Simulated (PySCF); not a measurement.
Species: C4H5FO3Si.
Z-matrix (Å and degrees, GFN2-xTB geometry), rows numbered from 1:
```
O 
C   1  1.2030
O   2  1.3654  1  120.08
C   3  1.3983  2  116.24  1   168.24
O   4  1.4029  3  114.70  2    46.68
C   5  1.3476  4  113.26  3   -45.58
C   6  1.3410  5  123.38  4    16.56
Si  7  1.8761  2  114.21  1    -6.07
F   8  1.6168  7  103.42  2   179.28
H   4  1.0932  3  107.01  2   165.73
H   4  1.1071  3  109.11  2   -75.27
H   6  1.0808  5  112.56  4  -164.57
H   8  1.4526  7  111.11  2   -67.79
H   8  1.4508  7  113.04  2    65.90
```

Method: TDDFT PBE0/def2-SVPD, vertical, gas phase, core orbitals frozen in the response in PySCF 2.14.0, density-fitted response routines.

Each state is given a Gaussian of 0.3 eV full width at half maximum, with ε(max) = 2.175×10⁸ f / Δν̃ (Δν̃ the width in cm⁻¹). The width is an assumption, not a result. The curve ends short of the highest state used, and states not computed would add to its high-energy end.

| E (eV) | ε (L mol⁻¹ cm⁻¹) |
| --- | --- |
| 4.52 | 0 |
| 4.56 | 0 |
| 4.61 | 1 |
| 4.65 | 1 |
| 4.69 | 3 |
| 4.73 | 5 |
| 4.77 | 9 |
| 4.81 | 14 |
| 4.85 | 19 |
| 4.89 | 26 |
| 4.94 | 34 |
| 4.98 | 45 |
| 5.02 | 71 |
| 5.06 | 140 |
| 5.10 | 305 |
| 5.14 | 657 |
| 5.18 | 1317 |
| 5.23 | 2772 |
| 5.27 | 4511 |
| 5.31 | 6656 |
| 5.35 | 8902 |
| 5.39 | 10788 |
| 5.43 | 11847 |
| 5.47 | 11789 |
| 5.51 | 10630 |
| 5.56 | 8131 |
| 5.60 | 5873 |
| 5.64 | 3844 |
| 5.68 | 2279 |
| 5.72 | 1225 |
| 5.76 | 596 |
| 5.80 | 263 |
| 5.85 | 82 |
| 5.89 | 29 |
| 5.93 | 9 |
| 5.97 | 3 |
| 6.01 | 3 |
| 6.05 | 9 |
| 6.09 | 26 |
| 6.14 | 91 |
| 6.18 | 221 |
| 6.22 | 487 |
| 6.26 | 973 |
| 6.30 | 1765 |
| 6.34 | 2906 |
| 6.38 | 4341 |
| 6.42 | 5887 |
| 6.47 | 7525 |
| 6.51 | 8223 |
| 6.55 | 8171 |
| 6.59 | 7390 |
| 6.63 | 6089 |
| 6.67 | 4580 |
| 6.71 | 3159 |
| 6.76 | 1786 |
| 6.80 | 1078 |

(1) Where are the band maxima, and which computed states make them?

(2) On this curve, what absorbance would a 10⁻⁴ mol/L sample give at 254 nm over a 1 cm path?

(3) Coming from long wavelengths, where does ε first pass 100 L mol⁻¹ cm⁻¹?

Results:

(1) 228 nm (5.45 eV), ε about 12000, made up of S2 (100%); 190 nm (6.53 eV), ε about 8300, made up of S3 (90%) (ε in L mol⁻¹ cm⁻¹; maxima over ε = 5, shares over 10%). The states used: S1 4.97 eV (f 0.0003); S2 5.45 eV (f 0.133); S3 6.52 eV (f 0.083); S4 6.60 eV (f 0.011); S5 6.89 eV (f 0.0015); S6 7.16 eV (f 0.0093); S7 7.20 eV (f 0.033); S8 7.40 eV (f 0.021).

(2) 254 nm is 4.881 eV, where ε is about 24 L mol⁻¹ cm⁻¹, so A = ε c l ≈ 0.0024 (Beer–Lambert, with the gas-phase spectrum and the assumed width).

(3) At about 246 nm (5.04 eV), 0.07 eV above S1.

One conformer stands for the species.

The TDDFT PBE0/def2-SVPD run behind this (14 atoms in its input) took 98 s (wall time) on one thread of Arm Neoverse N1, with a peak memory of 0.88 GiB. The host was shared, so the time is rough.
